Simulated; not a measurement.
Neutral seaborgium inside a hard spherical wall (all orbitals vanish at R), configuration held at [Rn] 5f14 6d4 7s2 and not refilled when levels cross. All-electron calculation, scalar-relativistic Kohn-Sham, PBE, spin-polarised, spherical densities, point nucleus; open shells are filled with parallel spins first (spin-orbit coupling, left out, can overturn this in heavy ions). Program: a radial shooting solver on a logarithmic mesh with Libxc functionals. Eigenvalues in eV for spin up, with the zero of energy where the potential of the charges vanishes at infinity; a dash marks a level that is unbound or too diffuse for the functional's potential to be trusted. A positive occupied level is held by the wall or, in an anion where self-interaction has pushed it up, behind a barrier. The pressure on the wall is -dE/dV.

R (bohr)	E (hartree)	kinetic (hartree)	e(6p)	e(5f)	e(7s)	e(6d)	e(7p, empty)	e(7d, empty)	pressure (GPa)
free	-40534.3094	51909.368	-40.657	-29.469	-7.519	-4.354	-1.407	-	0
15	-40534.3094	51909.368	-40.657	-29.469	-7.518	-4.354	-1.402	1.248	< 0.0001
12	-40534.3094	51909.369	-40.653	-29.465	-7.516	-4.351	-1.371	1.881	0.000553
10	-40534.3091	51909.372	-40.628	-29.439	-7.497	-4.329	-1.261	2.821	0.00954
8	-40534.3055	51909.406	-40.444	-29.250	-7.358	-4.168	-0.802	4.988	0.178
7	-40534.2958	51909.483	-40.107	-28.901	-7.091	-3.874	-0.137	7.201	0.810
6	-40534.2616	51909.711	-39.287	-28.038	-6.384	-3.147	1.371	11.195	3.92
4	-40533.6484	51912.711	-33.098	-21.219	1.413	3.191	15.303	37.319	136
3.5	-40532.9411	51915.812	-29.174	-16.704	8.528	8.012	26.986	55.460	396
3	-40531.2590	51923.044	-22.494	-9.005	23.252	17.041	49.615	87.448	1350
2.5	-40526.6491	51942.394	-8.901	5.787	57.393	36.305	97.684	149.79	5710

Timing: 11 timed runs behind this took 0.41 to 0.48 s of wall time each (median 0.45 s), on one thread (processor not recorded).
